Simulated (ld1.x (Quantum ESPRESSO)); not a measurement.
**Cr TM: all-electron and pseudo phase curves**

```
Element                 : chromium (Cr)
Generator               : ld1.x (Quantum ESPRESSO) 7.5
Type                    : norm-conserving Troullier–Martins (Kleinman–Bylander form)
Functional              : PBEsol
Relativity              : non-relativistic
Frozen core             : [Ar]
Valence charge          : 6
Reference configuration : 3d4 4s2 4p0
Partial waves           : 4p (bound, empty): rc 3.10 bohr; 3d (bound): rc 1.45 bohr; 4s (bound): rc 2.20 bohr
Local potential         : the s channel
Core correction         : a·sin(br)/r model core inside 1.25 bohr
```

The phase is arctan(r·u′/u) with u = r·R(r), unwrapped; energies in Ry, scanned from -2 to 5 Ry. A pole is an energy at which the radial function vanishes at the test radius. The pseudo phase is shifted by a multiple of π to meet the all-electron one at the reference energy, and phase errors are pseudo minus all-electron; the curves can meet again beyond the range given. Levels narrower than the energy grid can be missing from the lists of poles.

```
channel  radius (bohr)  reference energy (Ry)  poles, all-electron  poles, pseudo  unbroken range about the reference energy with phases within 0.05 rad  phase error 1 Ry above the reference energy (rad)
      s           3.33                  -0.36                 0.49     0.48, 4.09                                                              below 1.6                                             -0.006
      p           3.33                  -0.10                 1.16           1.15                                                              below 2.8                                             -0.003
      d           3.33                  -0.46          -0.40, 2.40    -0.40, 3.01                                                              below 0.3                                             +0.114
```

Phases in the d channel:

| E (Ry) | all-electron | pseudo |
| --- | --- | --- |
| -2.00 | 1.361 | 1.361 |
| -1.52 | 1.329 | 1.331 |
| -1.04 | 1.272 | 1.275 |
| -0.56 | 0.863 | 0.873 |
| -0.08 | -1.885 | -1.873 |
| 0.40 | -2.170 | -2.106 |
| 0.88 | -3.273 | -2.837 |
| 1.36 | -4.340 | -4.114 |
| 1.84 | -4.590 | -4.483 |
| 2.32 | -4.698 | -4.615 |
| 2.80 | -4.774 | -4.688 |
| 3.28 | -4.854 | -4.740 |
| 3.76 | -4.987 | -4.786 |
| 4.24 | -5.435 | -4.837 |
| 4.72 | -7.146 | -4.909 |

Time and hardware: the run behind this took 1.7 s of wall time on one thread (processor not recorded).
